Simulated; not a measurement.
Gas-phase electronic energies from the program, PBE0-D4/def2-TZVP geometries. CBS: MP2 limit from def2 TZ/QZ plus the TZ coupled-cluster correction, frozen cores. This one scheme is used for every species. Functionals use def2-TZVPP. Each species was taken in one conformer, which may not be the lowest.

Reaction (formal exchange of groups at the Al–C bond): `B[O][AlH][CH2]S` + CH₄ → `B[O][AlH][CH3]` + CH₃SH

```csv
level,ΔE (kcal/mol)
ωB97M-V,0.4
CCSD(T)/def2-TZVPP,0.5
```

**Question.** What does CCSD(T)/CBS give? (Estimate.)

**Answer.** The calculation gave: +0.7 kcal/mol. The listed levels differ from it by -0.3, -0.2 kcal/mol.

Largest T1 diagnostic among the species: 0.013.

In def2-TZVPP, CCSD(T) changes the Hartree–Fock value by +1.0 kcal/mol (the triples alone add +0.3 kcal/mol) and MP2 changes it by +1.4 kcal/mol. The D4 term adds +1.4 kcal/mol with B3LYP and +0.8 kcal/mol with PBE0; it sums over pairs of atoms, weighted by their polarisabilities, and B3LYP, whose exchange is more repulsive, gets the larger term.

B3LYP here is the variant with VWN-RPA as its local correlation; programs differ in this.

CCSD(T)/CBS has its own doubt, a few kJ/mol and more with outer-core shells, so smaller differences from it don't rank the levels.

Wall times of runs on species here (5 to 11 atoms): B97M-V/def2-TZVPP single point (3 runs), 0.9 to 12 s each; CCSD(T)/def2-TZVPP single point (4 runs), 0.55 s to 2 min each. They ran on 2 to 4 threads of various Arm Neoverse and Intel Xeon processors (where recorded). Some hosts were shared, and the program was a development build.
